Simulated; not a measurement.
`BOC(F)Br`. The species carries charge 0 and has multiplicity 1.

```json
{"atom": "B1", "x (Å)": "-0.305", "y (Å)": "0.056", "z (Å)": "1.374"}
{"atom": "O2", "x (Å)": "-0.325", "y (Å)": "-0.623", "z (Å)": "0.200"}
{"atom": "C3", "x (Å)": "0.296", "y (Å)": "-0.132", "z (Å)": "-0.915"}
{"atom": "F4", "x (Å)": "1.060", "y (Å)": "-1.101", "z (Å)": "-1.436"}
{"atom": "Br5", "x (Å)": "-1.030", "y (Å)": "0.399", "z (Å)": "-2.241"}
{"atom": "H6", "x (Å)": "0.276", "y (Å)": "1.101", "z (Å)": "1.441"}
{"atom": "H7", "x (Å)": "-0.878", "y (Å)": "-0.450", "z (Å)": "2.287"}
{"atom": "H8", "x (Å)": "0.906", "y (Å)": "0.750", "z (Å)": "-0.710"}
```

(1) What are the harmonic wavenumbers in cm⁻¹ at PBE0-D4/def2-TZVP (finite differences of forces, unscaled)? (Best estimate.)

(2) Is this a minimum?

(3) Give the ideal-gas thermochemistry at 298.15 K and 1 bar (rigid rotor, harmonic oscillator; point group C1, symmetry number 1).

## Answers

(1) The program gave: 58, 275, 308, 331, 409, 577, 742, 978, 1044, 1093, 1150, 1225, 1291, 1357, 1377, 2580, 2704, 3114.

(2) Yes, all 18 modes are real.

(3) Zero-point energy 123.3 kJ/mol; H(298) − E = 140.6 kJ/mol; entropy 329.9 J/(mol·K), of which translation 170.6, rotation 114.2, vibration 45.2; G(298) − E = 42.2 kJ/mol. Modes under 100 cm⁻¹ are hindered rotations or soft bends, so the harmonic entropy is rough.

Wall times of runs on this molecule (8 atoms): PBE0-D4/def2-TZVP relaxation, 29 s; PBE0-D4/def2-TZVP vibrational analysis, 87 s. They ran on 4 threads of Arm Neoverse V2. The hosts were shared, so the times are rough. The program was a development build.
